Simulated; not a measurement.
The numbers below are computed, except where a source is named.
Ionisation ladder of scandium, from Sc to Sc20+. Each ion is in the ground configuration listed by NIST, and IE = E(next ion) - E(this ion), with E = 0 for the bare nucleus. Code: a radial shooting solver on a logarithmic mesh with Libxc functionals. Model: scalar-relativistic Kohn-Sham, PBEsol, spin-polarised, spherical densities, finite nucleus; open shells are filled with parallel spins first; Fermi nuclear charge, rms radius 3.5459 fm.

species,configuration,E (hartree),"IE, Delta-SCF (eV)",-e(HOMO) (eV),HOMO,<r> HOMO (bohr),"IE, NIST (eV)",kind,error (eV)
Sc,[Ar] 3d1 4s2,-763.15043,6.410,3.536,3d up,1.84,6.561,exp.,-0.152
Sc+,[Ar] 3d1 4s1,-762.91489,13.093,10.269,4s up,3.30,12.800,exp.,+0.293
Sc2+,[Ar] 3d1,-762.43374,25.043,18.255,3d up,1.56,24.757,exp.,+0.287
Sc3+,[Ar],-761.51341,73.422,64.511,3p,1.13,73.489,exp.,-0.067
Sc4+,[Ne] 3s2 3p5,-758.81519,91.761,82.487,3p down,1.09,91.95,semi-emp.,-0.189
Sc5+,[Ne] 3s2 3p4,-755.44302,110.59,101.14,3p down,1.06,110.68,semi-emp.,-0.1
Sc6+,[Ne] 3s2 3p3,-751.37902,136.86,126.30,3p up,1.02,138.0,semi-emp.,-1.1
Sc7+,[Ne] 3s2 3p2,-746.34956,158.37,147.55,3p up,0.989,158.1,semi-emp.,+0.3
Sc8+,[Ne] 3s2 3p1,-740.52958,180.16,169.27,3p up,0.963,180.0,exp.,+0.1
Sc9+,[Ne] 3s2,-733.90895,224.90,214.56,3s,0.927,225.18,semi-emp.,-0.3
Sc10+,[Ne] 3s1,-725.64402,250.57,240.05,3s up,0.907,249.80,semi-emp.,+0.8
Sc11+,[Ne],-716.43576,687.20,652.31,2p,0.301,687.4,exp.,-0.2
Sc12+,[He] 2s2 2p5,-691.18165,758.06,722.52,2p down,0.294,758,semi-emp.,+0.4
Sc13+,[He] 2s2 2p4,-663.32332,829.39,793.87,2p down,0.288,833,semi-emp.,-3.8
Sc14+,[He] 2s2 2p3,-632.84367,930.24,890.85,2p up,0.279,927,semi-emp.,+3.7
Sc15+,[He] 2s2 2p2,-598.65801,1009.9,970.02,2p up,0.273,1008.6,semi-emp.,+1.3
Sc16+,[He] 2s2 2p1,-561.54331,1089.7,1050.1,2p up,0.268,1093.5,semi-emp.,-3.8
Sc17+,[He] 2s2,-521.49584,1208.5,1178.2,2s,0.306,1213.1,semi-emp.,-4.6
Sc18+,[He] 2s1,-477.08399,1288.2,1257.5,2s up,0.301,1288.0,theory,+0.2
Sc19+,[He],-429.74472,5669.3,5541.8,1s,0.0723,5674.9,theory,-5.6
Sc20+,1s1,-221.40296,6024.7,5893.7,1s up,0.0710,6033.8,theory,-9.1

Reference values: NIST Atomic Spectra Database (exp. = measured, semi-emp. = semi-empirical, theory = theoretical value adopted there). Errors are taken from the NIST values before rounding. The ionisation energy per charge of the ion left behind rises most, in proportion, at Sc19+ ([He]), from 67.798 to 283.46 eV. Against the entries that are not theoretical the mean signed error is 0.0 % and the largest -2.3 %. Open shells are spherical and high-spin; term and fine-structure splittings are not resolved.

Time and hardware: 21 timed runs behind this took 0.03 to 0.16 s of wall time each (median 0.09 s), on one thread (processor not recorded).
